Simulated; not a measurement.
Reactions of CH4BrFGe, SMILES `F[CH]([GeH3])Br`.

Gas-phase electronic energies from the program, PBE0-D4/def2-TZVP geometries. CCSD(T)/CBS is the MP2 limit (def2-TZVPP, def2-QZVPP) plus CCSD(T) − MP2 in def2-TZVPP, frozen cores. This one scheme is used for every species, atoms too. DFT in def2-TZVPP. Open shells (•) are unrestricted, without spin–orbit coupling. Spin–orbit coupling would lower the free atoms: a little for C, F; clearly for Br, Ge. Bonds to Br, Ge are less sure, by a few kJ/mol each and by 10 to 20 or more in all where they break to atoms, as the def2 sets lack core-valence functions. Scalar relativity is left out up to krypton. One conformer a species, not always the lowest.

```
                                                           reaction  CCSD/CBS(def2) (eV)  r2SCAN-D4 (eV)  ωB97M-V (eV)  HF/CBS(def2) (eV)
`F[CH]([GeH3])Br` + `[OH][GeH2][F]` → `[F][GeH2][O][GeH3]` + `FCBr`                -0.63           -0.61         -0.61              -0.91
         `F[CH]([GeH3])Br` + `BO[SiH3]` → `BO[SiH2][GeH3]` + `FCBr`                -0.41           -0.47         -0.41              -0.39
    `F[CH]([GeH3])Br` + `[NH2][GeH3]` → `[GeH3][NH][GeH3]` + `FCBr`                -0.36           -0.32         -0.33              -0.54
                     `F[CH]([GeH3])Br` → Br• + C• + F• + Ge• + 4 H•                24.25           24.68         24.42              17.10
                   `F[CH]([GeH3])Br` + H–F → `F[CH](F)[GeH3]` + HBr                 0.13            0.01          0.01              -0.16
                         `F[CH]([GeH3])Br` → `[CH]F` + `[GeH3][Br]`                 2.43            2.72          2.45               1.72
                         `F[CH]([GeH3])Br` → `F[CH]Br`• + `[GeH3]`•                 3.30            2.98          3.25               2.12
```

(1) Give the CCSD(T)/CBS values in the same order. (Estimate.)

Largest T1 diagnostic: 0.018, for `[CH]F`.

Results:

(1) The calculation gave: -0.60, -0.40, -0.35, 24.68, 0.17, 2.51, 3.39 eV.

Wall times of runs on species here (2 to 11 atoms): PBE0-D4/def2-TZVPP single point (15 runs), 0.15 to 3.8 s each; wB97M-V/def2-TZVPP single point (15 runs), 0.55 to 14 s each; PBE0-D4/def2-TZVP relaxation (15 runs), 0.76 to 39 s each; PBE0-D4/def2-TZVP vibrational analysis (12 runs), 1.2 s to 2.2 min each. They ran on 2 to 4 threads of various AMD EPYC and Arm Neoverse processors (where recorded). Some hosts were shared, and the program was a development build.
